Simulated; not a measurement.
The inner images of a band of C2H7Ga + ClH (12 atoms, charge 0, multiplicity 1) are given out of order.

Computed with an electronic-structure code, RKS PBE0-D4/def2-SVP.

Image 0:

```xyz
12
Properties=species:S:1:pos:R:3
Ga 0.009 -0.059 -0.059
H 0.008 -0.296 1.529
C 1.753 -0.077 -0.967
H 2.114 -1.116 -1.054
H 1.692 0.345 -1.981
H 2.506 0.484 -0.394
C -1.743 -0.018 -0.952
H -2.219 -1.011 -0.886
H -2.414 0.698 -0.455
H -1.662 0.254 -2.014
Cl 0.070 2.629 1.066
H 0.046 1.560 1.814
```

Image 6:

```xyz
12
Properties=species:S:1:pos:R:3
Ga 0.023 0.782 -0.593
H 0.005 -0.287 1.848
C 1.790 0.009 -0.916
H 1.762 -1.090 -0.943
H 2.172 0.368 -1.885
H 2.497 0.337 -0.140
C -1.777 0.083 -0.895
H -1.806 -1.016 -0.838
H -2.481 0.505 -0.164
H -2.120 0.380 -1.900
Cl 0.072 2.854 0.101
H 0.022 0.466 1.973
```

Task: Put them in order from the first end to the last, with their energies above the first end.
A.
```xyz
12
Properties=species:S:1:pos:R:3
Ga 0.019 0.674 -0.444
H 0.003 -0.175 1.815
C 1.794 0.004 -0.915
H 1.848 -1.088 -1.034
H 2.041 0.461 -1.888
H 2.553 0.335 -0.193
C -1.779 0.050 -0.894
H -1.965 -1.005 -0.640
H -2.537 0.681 -0.410
H -1.895 0.151 -1.986
Cl 0.062 2.713 0.383
H 0.016 0.592 1.854
```
B.
```xyz
12
Properties=species:S:1:pos:R:3
Ga 0.018 0.542 -0.329
H 0.004 -0.049 1.727
C 1.802 -0.021 -0.900
H 1.941 -1.098 -1.080
H 1.942 0.499 -1.863
H 2.578 0.341 -0.212
C -1.783 0.013 -0.884
H -2.079 -1.029 -0.687
H -2.513 0.691 -0.424
H -1.816 0.164 -1.977
Cl 0.052 2.609 0.551
H 0.016 0.731 1.725
```
C.
```xyz
12
Properties=species:S:1:pos:R:3
Ga 0.017 0.357 -0.232
H 0.008 0.033 1.616
C 1.807 -0.038 -0.906
H 1.998 -1.099 -1.123
H 1.891 0.520 -1.855
H 2.578 0.338 -0.222
C -1.788 -0.010 -0.890
H -2.152 -1.035 -0.724
H -2.482 0.697 -0.417
H -1.789 0.179 -1.977
Cl 0.051 2.543 0.774
H 0.022 0.906 1.603
```
D.
```xyz
12
Properties=species:S:1:pos:R:3
Ga 0.014 0.148 -0.159
H 0.008 -0.026 1.521
C 1.805 -0.042 -0.922
H 2.017 -1.100 -1.142
H 1.881 0.523 -1.864
H 2.571 0.329 -0.227
C -1.787 -0.012 -0.906
H -2.180 -1.026 -0.739
H -2.463 0.702 -0.413
H -1.792 0.188 -1.988
Cl 0.056 2.523 0.951
H 0.030 1.184 1.536
```
E.
```xyz
12
Properties=species:S:1:pos:R:3
Ga 0.021 0.780 -0.556
H 0.011 -0.311 1.840
C 1.786 0.026 -0.928
H 1.772 -1.073 -0.958
H 2.127 0.389 -1.911
H 2.516 0.362 -0.177
C -1.776 0.088 -0.899
H -1.857 -0.979 -0.639
H -2.529 0.657 -0.336
H -2.004 0.187 -1.972
Cl 0.070 2.824 0.217
H 0.022 0.443 1.965
```

Result: D (+0.074 eV), C (-0.317 eV), B (-0.846 eV), A (-1.052 eV), E (-1.101 eV).

The run took 100 s on 4 threads of Arm Neoverse V1 (shared host), peak memory 0.31 GiB.
